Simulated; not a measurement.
Polarisabilities and homonuclear dispersion coefficients (atomic units). Code: a radial shooting solver on a logarithmic mesh with Libxc functionals. Model: non-relativistic Kohn-Sham, LDA (Slater exchange, Perdew-Wang correlation), spin-polarised, spherical densities, point nucleus. Response by self-consistent Sternheimer equations with the Hartree and adiabatic LDA kernel. "Uncoupled" leaves out the induced potential. Quadrupole and octupole values are given only where no p, d or f shell is open. The Sternheimer factor gamma scales a distant field gradient at the nucleus by 1 - gamma.

species  configuration  alpha1 (bohr^3)  alpha1, uncoupled  alpha2 (bohr^5)  alpha3 (bohr^7)     C6     C8  Sternheimer gamma  recommended alpha1
Pd           [Kr] 4d10            28.39              45.31            459.7             4976  203.4   8796              -20.7       26.14 +/- 0.1
Ag+          [Kr] 4d10            10.13              15.61            62.45            417.3  60.04   1340              -26.6                   -
Cd2+         [Kr] 4d10            5.374              8.089            20.20            97.97  27.11  416.8              -24.0                   -
In3+         [Kr] 4d10            3.369              5.009            9.010            34.15  14.73  174.1              -21.4                   -
Sn4+         [Kr] 4d10            2.323              3.431            4.781            14.79  8.917  85.86              -19.3                   -
Sb5+         [Kr] 4d10            1.703              2.506            2.829            7.359  5.798  47.09              -17.5                   -
Te6+         [Kr] 4d10            1.303              1.913            1.804            4.029  3.969  27.83              -16.0                   -
I7+          [Kr] 4d10            1.029              1.509            1.215            2.367  2.824  17.38              -14.7                   -
Xe8+         [Kr] 4d10           0.8326              1.220           0.8523            1.468  2.071  11.33              -13.6                   -

Recommended values: Schwerdtfeger and Nagle, table of static dipole polarisabilities (2023 update), measured or computed.

Beside tabulated values, note that relativity, absent from the non-relativistic runs, is large for the heavy elements.

Timing: 9 timed runs behind this needed 1.2 to 5.3 s of wall time each (median 1.3 s), on one thread (processor not recorded).
